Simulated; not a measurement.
The numbers below are computed, except where a source is named.
Coulomb parameter of the 5f shell of the californium ion Cf3+ in the model configuration [Rn] 5f7.5 7p1.5, as a second difference U = [E(n + 0.25) + E(n - 0.25) - 2 E(n)] / (0.25)^2 with all orbitals relaxed. "Bare": the charge of the atom changes with n. "Screened": the 7p shell takes up the change at fixed total charge, which measures U(5f,5f) + U(7p,7p) - 2 U(5f,7p). Level of theory: scalar-relativistic Kohn-Sham, LDA (Slater exchange, Perdew-Wang correlation), spin-unpolarised, spherical densities, finite nucleus; Fermi nuclear charge, rms radius 5.84 fm (estimated from 0.836 A^(1/3) + 0.57 fm) (a radial shooting solver on a logarithmic mesh with Libxc functionals).

case                 configuration  E - E(n) (eV)
start             [Rn] 5f7.5 7p1.5          0.000
bare +0.25       [Rn] 5f7.75 7p1.5        -10.829
bare -0.25       [Rn] 5f7.25 7p1.5         11.839
screened +0.25  [Rn] 5f7.75 7p1.25         -5.991
screened -0.25  [Rn] 5f7.25 7p1.75          6.391

U(bare) = 16.147 eV, U(screened by 7p) = 6.399 eV, against the Slater integral F0(5f,5f) = 23.143 eV with frozen orbitals.

Run times: 5 timed runs behind this took 0.13 to 0.15 s of wall time each (median 0.13 s), on one thread (processor not recorded).
